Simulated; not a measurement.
Md30+, configuration [Xe] 4f14 5d3.

All-electron calculation, scalar-relativistic Kohn-Sham, PBE, spin-polarised, spherical densities, finite nucleus; open shells are filled with parallel spins first (spin-orbit coupling, left out, can overturn this in heavy ions); Fermi nuclear charge, rms radius 5.89 fm (estimated from 0.836 A^(1/3) + 0.57 fm). Program: a radial shooting solver on a logarithmic mesh with Libxc functionals.

Energy parts (eV):
part                       energy
total                  -958643.55
kinetic                1180179.34
electron-nucleus      -2411485.47
Hartree                 286941.12
exchange-correlation    -14278.53

Orbitals (lengths in bohr, moments of r in powers of bohr; r(max) is where P^2 peaks):
\begin{tabular}{lrrrr}
orbital & occ. & eigenvalue (eV) & <r> & r(max) \\ \hline
1s up & 1 & -147088.8 & 0.01181 & 0.006776 \\
1s down & 1 & -147088.8 & 0.01181 & 0.006776 \\
2s up & 1 & -29249.39 & 0.04950 & 0.04154 \\
2s down & 1 & -29248.28 & 0.04950 & 0.04154 \\
2p up & 3 & -23576.98 & 0.04750 & 0.03660 \\
2p down & 3 & -23575.98 & 0.04750 & 0.03659 \\
3s up & 1 & -8237.688 & 0.1280 & 0.1184 \\
3s down & 1 & -8237.189 & 0.1280 & 0.1184 \\
3p up & 3 & -6694.578 & 0.1345 & 0.1236 \\
3p down & 3 & -6694.041 & 0.1344 & 0.1236 \\
3d up & 5 & -5546.826 & 0.1229 & 0.1015 \\
3d down & 5 & -5545.962 & 0.1229 & 0.1015 \\
4s up & 1 & -2818.251 & 0.2734 & 0.2619 \\
4s down & 1 & -2817.235 & 0.2734 & 0.2619 \\
4p up & 3 & -2312.317 & 0.2981 & 0.2842 \\
4p down & 3 & -2311.375 & 0.2980 & 0.2843 \\
4d up & 5 & -1872.600 & 0.3066 & 0.2860 \\
4d down & 5 & -1871.457 & 0.3065 & 0.2860 \\
4f up & 7 & -1434.302 & 0.2934 & 0.2429 \\
4f down & 7 & -1433.120 & 0.2932 & 0.2429 \\
5s up & 1 & -1247.039 & 0.5309 & 0.5212 \\
5s down & 1 & -1241.950 & 0.5299 & 0.5201 \\
5p up & 3 & -1067.916 & 0.5848 & 0.5753 \\
5p down & 3 & -1062.048 & 0.5842 & 0.5743 \\
5d up & 3 & -896.6860 & 0.6317 & 0.6191 \\
5d down & 0 & -890.6459 & 0.6318 & 0.6182 \\
\end{tabular}

The highest occupied level is 5d up at -896.69 eV. The density falls to 0.001 e/bohr^3 at r = 1.43 bohr. The electron density at the nucleus is 1.496e+07 e/bohr^3 (large components only).

Cost: the calculation behind this took 0.25 s on one thread (processor not recorded).
